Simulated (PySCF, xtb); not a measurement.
Si(F)2(Me)2 (C2H6F2Si), SMILES C[Si](C)(F)F.

xtb with GFN2-xTB at its own geometry gives an orbital gap of 7.21 eV and a dipole moment of 2.97 D.

Geometry optimised at ωB97X-D3(BJ)/def2-SVP.

### Question
What does PBE/def2-TZVP (PySCF) give? (Estimate from the structure and the level; the computed values follow.)

### Answer
gap 7.69 eV (levels -7.61 and 0.09 eV), dipole 2.43 D.
